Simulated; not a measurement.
Reactions of `COB(Br)C(C)C`.

Gas-phase electronic energies from the program, PBE0-D4/def2-TZVP geometries. CBS: MP2 limit from def2 TZ/QZ plus the TZ coupled-cluster correction, frozen cores. This one scheme is used for every species. DFT in def2-TZVPP. For Br outer-core shells are correlated without core-valence functions, which leaves a few kJ/mol of doubt a bond. Scalar relativity is left out up to krypton. Each species was taken in one conformer, which may not be the lowest.

```json
{"reaction": "`COB(Br)C(C)C` + `COB(N)F` → `COB(C)Br` + `CC(C)OB(N)F`", "ωB97M-V (kcal/mol)": "-12.2", "r2SCAN-D4 (kcal/mol)": "-13.1", "HF/CBS(def2) (kcal/mol)": "-13.1", "CCSD(T)/CBS(def2) (kcal/mol)": "-11.8"}
{"reaction": "`COB(Br)C(C)C` + H₂O → `COB(O)Br` + `CCC`", "ωB97M-V (kcal/mol)": "-31.8", "r2SCAN-D4 (kcal/mol)": "-32.9", "HF/CBS(def2) (kcal/mol)": "-38.3", "CCSD(T)/CBS(def2) (kcal/mol)": "-29.6"}
{"reaction": "`COB(Br)C(C)C` + CH₃OH → `COB(Br)OC` + `CCC`", "ωB97M-V (kcal/mol)": "-32.6", "r2SCAN-D4 (kcal/mol)": "-33.4", "HF/CBS(def2) (kcal/mol)": "-38.4", "CCSD(T)/CBS(def2) (kcal/mol)": "-31.6"}
{"reaction": "`COB(Br)C(C)C` + `[NH2][AlH][Cl]` → `CC(C)[NH][AlH][Cl]` + `COBBr`", "ωB97M-V (kcal/mol)": "14.0", "r2SCAN-D4 (kcal/mol)": "13.7", "HF/CBS(def2) (kcal/mol)": "10.2", "CCSD(T)/CBS(def2) (kcal/mol)": "14.1"}
{"reaction": "`COB(Br)C(C)C` + H₂ → `COBBr` + `CCC`", "ωB97M-V (kcal/mol)": "-6.0", "r2SCAN-D4 (kcal/mol)": "-5.9", "HF/CBS(def2) (kcal/mol)": "-15.7", "CCSD(T)/CBS(def2) (kcal/mol)": "-5.5"}
{"reaction": "`COB(Br)C(C)C` + HBr → `COB(Br)Br` + `CCC`", "ωB97M-V (kcal/mol)": "-17.3", "r2SCAN-D4 (kcal/mol)": "-18.7", "HF/CBS(def2) (kcal/mol)": "-20.3", "CCSD(T)/CBS(def2) (kcal/mol)": "-17.7"}
{"reaction": "`COB(Br)C(C)C` + H₂S → `COB(S)Br` + `CCC`", "ωB97M-V (kcal/mol)": "-15.8", "r2SCAN-D4 (kcal/mol)": "-17.8", "HF/CBS(def2) (kcal/mol)": "-18.0", "CCSD(T)/CBS(def2) (kcal/mol)": "-15.8"}
{"reaction": "`COB(Br)C(C)C` + NH₃ → `COB(N)Br` + `CCC`", "ωB97M-V (kcal/mol)": "-27.4", "r2SCAN-D4 (kcal/mol)": "-28.0", "HF/CBS(def2) (kcal/mol)": "-33.1", "CCSD(T)/CBS(def2) (kcal/mol)": "-26.0"}
{"reaction": "`COB(Br)C(C)C` + H₂O → `COB(O)C(C)C` + HBr", "ωB97M-V (kcal/mol)": "-12.1", "r2SCAN-D4 (kcal/mol)": "-11.8", "HF/CBS(def2) (kcal/mol)": "-15.1", "CCSD(T)/CBS(def2) (kcal/mol)": "-9.7"}
{"reaction": "`COB(Br)C(C)C` → `COBBr` + `C=CC`", "ωB97M-V (kcal/mol)": "32.0", "r2SCAN-D4 (kcal/mol)": "32.3", "HF/CBS(def2) (kcal/mol)": "20.5", "CCSD(T)/CBS(def2) (kcal/mol)": "31.5"}
```

Largest T1 diagnostic: 0.011, for `COB(O)C(C)C`.

Wall times of runs on species here (2 to 18 atoms): PBE0-D4/def2-TZVPP single point (21 runs), 0.05 to 7.5 s each on 2 to 4 threads, plus one NVIDIA H100 GPU for 5 of the runs; B97M-V/def2-TZVPP single point (18 runs), 0.15 to 19 s each on 2 to 4 threads, plus one NVIDIA H100 GPU for 4 of the runs; CCSD(T)/def2-TZVPP single point (21 runs), 0.1 s to 7.8 min each on 2 to 4 threads, plus one NVIDIA H100 GPU for 7 of the runs; PBE0-D4/def2-TZVP vibrational analysis (16 runs), 0.15 s to 5.1 min each on 2 to 4 threads, plus one NVIDIA H100 GPU for 2 of the runs. They ran on AMD EPYC 7R13 or Arm Neoverse V1 (where recorded). Some hosts and some GPUs were shared with other jobs. The program was a development build.
